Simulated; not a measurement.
Results of a calculation; reference values are marked as such.
Species: Sn III. Configuration: [Kr] 4d10 5s2. Code: a radial shooting solver on a logarithmic mesh with Libxc functionals. Model: scalar-relativistic Kohn-Sham, LDA (Slater exchange, Perdew-Wang correlation), spin-polarised, spherical densities, point nucleus.

Normalised radial functions P(r) = r R(r), r in bohr:

r              4s       4d
0.001005   0.0556   0.0000
0.00133    0.0709   0.0000
0.001759   0.0900   0.0000
0.002328   0.1132   0.0000
0.003105   0.1419   0.0001
0.004108   0.1742   0.0001
0.005436   0.2097   0.0002
0.007192   0.2456   0.0005
0.009517   0.2768   0.0012
0.01259    0.2944   0.0025
0.01666    0.2859   0.0053
0.02222    0.2330   0.0114
0.0294     0.1239   0.0232
0.0389    -0.0459   0.0457
0.05147   -0.2531   0.0863
0.0681    -0.4322   0.1539
0.09011   -0.4763   0.2547
0.1192    -0.2841   0.3821
0.159      0.1550   0.5049
0.2104     0.6040   0.5448
0.2784     0.7120   0.4188
0.3683     0.2489   0.0827
0.4874    -0.5814  -0.3975
0.6449    -1.2096  -0.8356
0.8532    -1.2275  -1.0324
1.138     -0.7736  -0.9284
1.506     -0.3210  -0.6485
1.992     -0.0837  -0.3537
2.636     -0.0124  -0.1448
3.488     -0.0009  -0.0410
4.615     0.0000  -0.0071
6.106     0.0000  -0.0006

4s: eigenvalue -151.25 eV, 3 radial nodes at r = 0.0364, 0.145, 0.403 bohr, <r> = 0.818 bohr, 90 % of the charge inside 1.19 bohr. 4d: eigenvalue -43.392 eV, 1 radial node at r = 0.388 bohr, <r> = 1.09 bohr, 90 % of the charge inside 1.70 bohr.

Timing: the run behind this took 0.25 s (wall time) on one thread (processor not recorded).
